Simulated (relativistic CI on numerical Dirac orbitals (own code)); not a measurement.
## Electric-dipole lines of Pa27+

Method of calculation: Dirac-Coulomb-Breit CI, KLI orbitals optimised for each configuration, model QED, unscaled Slater integrals (own radial code, finite nucleus).

CI space (outside the closed core [Kr] 4d10): 4f¹⁴5s²5p², 4f¹⁴5s5p³, 4f¹⁴5s²5p5d, 4f¹⁴5p⁴, 4f¹⁴5s²5d², 4f¹⁴5s5p²5d, 4f¹⁴5s²5p5f, 4f¹²5s²5p⁴, 4f¹⁴5p²5d², 4f¹³5s²5p³, 4f¹⁴5s5p²5f, 4f¹⁴5s²5p5g, 4f¹⁴5s²5f², 4f¹³5s5p⁴, 4f¹⁴5p³5d, 4f¹⁴5s5p5d². Levels of other configurations are missing.

| λ vac (nm) | Lower | Upper | A (s⁻¹) | gf | Branching (%) |
| --- | --- | --- | --- | --- | --- |
| 7.1686 | 4f¹⁴5s²5p² ³P0 [1] | 4f¹⁴5s²5p5d ³D°1 [9] | 1.35e+12 | 3.13e+00 | 99.5 |
| 7.2226 | 4f¹⁴5s5p³ ³P°2 [4] | 4f¹⁴5s5p²5d ⁵P2 [51] | 1.12e+12 | 4.36e+00 | 95.6 |
| 7.2434 | 4f¹⁴5s²5p5d ³F°3 [11] | 4f¹⁴5s²5d² ¹G4 [107] | 9.85e+11 | 6.97e+00 | 92.0 |
| 7.2721 | 4f¹⁴5s²5p² ¹D2 [3] | 4f¹⁴5s²5p5d ³F°3 [23] | 9.74e+11 | 5.40e+00 | 99.8 |
| 7.2942 | 4f¹⁴5s5p³ ³P°2 [4] | 4f¹⁴5s5p²5d ⁵P3 [50] | 8.81e+11 | 4.92e+00 | 97.1 |
| 7.3358 | 4f¹⁴5s²5p² ¹D2 [3] | 4f¹⁴5s²5p5d ³D°2 [20] | 6.64e+11 | 2.68e+00 | 56.0 |
| 7.4041 | 4f¹⁴5s²5p5d ³D°1 [9] | 4f¹⁴5s²5d² ³F2 [102] | 1.45e+12 | 5.95e+00 | 63.4 |
| 8.4420 | 4f¹⁴5s²5p5d ³D°2 [20] | 4f¹⁴5s²5p5f ³F3 [154] | 1.15e+12 | 8.59e+00 | 56.0 |
| 8.5061 | 4f¹⁴5s²5p5d ³F°2 [8] | 4f¹⁴5s5p²5d ³F3 [71] | 6.21e+11 | 4.71e+00 | 75.6 |
| 8.5250 | 4f¹⁴5s²5p5d ³F°2 [8] | 4f¹⁴5s5p²5d ³D3 [68] | 4.61e+11 | 3.51e+00 | 67.4 |
| 8.6226 | 4f¹⁴5s²5p5d ³F°3 [23] | 4f¹⁴5s²5p5f ³G4 [151] | 7.27e+11 | 7.29e+00 | 62.2 |
| 8.8632 | 4f¹⁴5s²5p5d ³D°1 [9] | 4f¹⁴5s5p²5d ³P2 [78] | 7.59e+11 | 4.47e+00 | 49.4 |
| 9.1216 | 4f¹⁴5s²5p5d ³F°4 [24] | 4f¹⁴5s²5p5f ³G5 [141] | 8.07e+11 | 1.11e+01 | 100.0 |
| 9.1759 | 4f¹⁴5s²5p² ¹D2 [3] | 4f¹⁴5s5p³ ¹D°2 [16] | 5.40e+11 | 3.41e+00 | 97.0 |
| 9.2575 | 4f¹⁴5s²5p5d ³D°3 [32] | 4f¹⁴5s²5p5f ¹G4 [168] | 1.44e+12 | 1.67e+01 | 89.3 |
| 9.3298 | 4f¹⁴5s²5p² ³P2 [5] | 4f¹⁴5s5p³ ³P°2 [38] | 6.60e+11 | 4.31e+00 | 99.1 |
| 9.5814 | 4f¹⁴5s5p³ ³D°2 [12] | 4f¹⁴5s5p²5d ³D3 [85] | 6.12e+11 | 5.90e+00 | 67.2 |
| 9.8475 | 4f¹⁴5s5p³ ³D°3 [13] | 4f¹⁴5s5p²5d ³F4 [86] | 4.73e+11 | 6.19e+00 | 62.3 |
| 9.8660 | 4f¹⁴5s²5p² ³P1 [2] | 4f¹⁴5s5p³ ³D°2 [12] | 3.94e+11 | 2.87e+00 | 95.9 |
| 10.015 | 4f¹⁴5s²5p² ³P2 [5] | 4f¹⁴5s²5p5d ³D°3 [32] | 6.89e+11 | 7.25e+00 | 95.4 |

Terms are leading LS components. Brackets give the number of a level in order of energy, since labels repeat. The list gives strong lines, with weight on those to low levels, without lines whose two gauges differ by over a factor of 2.5, among the lowest 200 of 704 levels, so that lines to higher ones, which can be the strongest, are missing. Levels whose partners in the same complex of configurations lie outside the list can be far off, and so can their lines. Rates are taken at the computed energies, electric ones in the length gauge.

At this charge energies of transitions that change n are usually good to better than 1 %, and those within a shell (Δn = 0) to a few per cent.

Problem. From the table, what is the radiative lifetime of 4f¹⁴5s²5p5d ³D°1?

Solution. The listed rates from this level add up to about 1.35e+12 s⁻¹, 99 % of its decay; with all channels τ = 7.35e-13 s.

LS names give the leading component of a level, which can be under half, so a name can repeat, a term be missing and a line seem to break the LS rules.

The run behind this needed 1.6 s of wall time on one thread (processor not recorded).
